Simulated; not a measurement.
An input meant for cyclo-(Cl2SnNMe)2 (C2H6Cl4N2Sn2) (charge 0, triplet; atoms displaced at random, 0.08 Å in each coordinate).

```yaml
crystal:
  periodic: [false, false, false]
  atoms:
    - {symbol: Sn, position_ang: [0.145122, 0.042845, 0.998094]}
    - {symbol: Cl, position_ang: [1.005806, -0.939180, 1.612003]}
    - {symbol: Cl, position_ang: [-0.174836, 1.230250, 1.860964]}
    - {symbol: N, position_ang: [-0.832234, -0.290953, 0.189764]}
    - {symbol: C, position_ang: [-1.370360, -0.861661, 0.369634]}
    - {symbol: Sn, position_ang: [-0.226862, -0.020220, -0.991650]}
    - {symbol: Cl, position_ang: [-1.122532, 0.912290, -1.974487]}
    - {symbol: Cl, position_ang: [0.154174, -1.324715, -1.729387]}
    - {symbol: N, position_ang: [0.623339, 0.571181, -0.184213]}
    - {symbol: C, position_ang: [1.696571, 0.937493, -0.272289]}
    - {symbol: H, position_ang: [-1.182042, -1.507400, 0.499287]}
    - {symbol: H, position_ang: [-1.935315, -0.770867, 0.924711]}
    - {symbol: H, position_ang: [-1.959058, -0.856233, -0.067630]}
    - {symbol: H, position_ang: [1.369626, 1.432810, -0.952164]}
    - {symbol: H, position_ang: [1.606749, 1.265366, 0.099642]}
    - {symbol: H, position_ang: [1.863726, 0.259971, -0.456998]}
basis:
  gaussian: {orbitals: def2-SVPD}
magnetization: {spin_polarized: true, initial_magnetization: 2}
hamiltonian: {xc: {name: B97M-V}}
output: {forces: true}
```

```sh
$ dft run in.yaml --threads 2 --pin off --events-out ev --progress --plain --max-ram 32768MiB --backend cuda --devices 0, --max-vram 18GiB
```

It prints (some lines left out):

```
Functional definition: B97M-V
2882 factors; their error is unknown
mean field evaluation 1: about -66556.3177 eV, gradient 1.4e2 eV
mean field evaluation 2: about -65832.6137 eV, gradient 3.7e2 eV
mean field evaluation 4: about -66613.2853 eV, gradient 6.1e1 eV
mean field evaluation 8: about -66628.0399 eV, gradient 1.6e0 eV
mean field evaluation 16: about -66627.9680 eV, gradient 2.5e-2 eV
mean field evaluation 32: about -66625.2182 eV, gradient 1.0e1 eV
mean field -66627.96802370 eV, -2448.5326628121 hartree, gradient 7.0e-5 eV, S^2 2.002140; 3 other end points of the search recorded, 0 dependent functions left out
reference -66627.96808860 eV, -2448.5326651973 hartree; 73, 71 occupied and 227, 229 virtual orbitals, 2882 factors
Total energy: -66627.96808860 eV, -2448.5326651973 hartree
Atom 0 at     0.145122     0.042845     0.998094 Å, force    -0.897191     5.204068    32.776734 eV/Å
Atom 1 at     1.005806    -0.939180     1.612003 Å, force    71.231583   -82.595126    50.627967 eV/Å
Atom 2 at    -0.174836     1.230250     1.860964 Å, force   -22.153016    77.666107    57.064650 eV/Å
Atom 3 at    -0.832234    -0.290953     0.189764 Å, force    18.365194    85.215787   -27.031131 eV/Å
Atom 4 at    -1.370360    -0.861661     0.369634 Å, force   -88.550862   -79.833963    33.762897 eV/Å
Atom 5 at    -0.226862    -0.020220    -0.991650 Å, force   -16.097500     8.368319   -70.737490 eV/Å
Atom 6 at    -1.122532     0.912290    -1.974487 Å, force   -34.188946    35.982262   -36.810040 eV/Å
Atom 7 at     0.154174    -1.324715    -1.729387 Å, force    20.688629   -69.715367   -38.865434 eV/Å
Atom 8 at     0.623339     0.571181    -0.184213 Å, force    53.412136    54.850083    -1.671693 eV/Å
Atom 9 at     1.696571     0.937493    -0.272289 Å, force    35.481423   -62.050285  -104.340853 eV/Å
Atom 10 at    -1.182042    -1.507400     0.499287 Å, force    12.588751   -51.492919     9.393555 eV/Å
Atom 11 at    -1.935315    -0.770867     0.924711 Å, force   -19.955302     2.795716    19.615256 eV/Å
Atom 12 at    -1.959058    -0.856233    -0.067630 Å, force   -33.611902    -2.724600   -22.679756 eV/Å
Atom 13 at     1.369626     1.432810    -0.952164 Å, force     2.331165     8.518456   -10.323325 eV/Å
Atom 14 at     1.606749     1.265366     0.099642 Å, force   -17.029988   105.107368   119.033523 eV/Å
Atom 15 at     1.863726     0.259971    -0.456998 Å, force    18.385826   -35.295905    -9.814858 eV/Å
Dipole moment:     0.223346    -0.037041     0.006966 e Å
```

(1) What is wrong with this run?

Answers

(1) The geometry is squeezed to about two thirds of its size. The calculation finished and met its thresholds. The result belongs to that input, not to the species as meant.

Timing: the calculation behind this (16 atoms in its input) took 40 s (wall time) on one NVIDIA H100 GPU, with 2 threads of AMD EPYC 7R13. The host and GPU were shared, so the time is rough. The program was a development build.
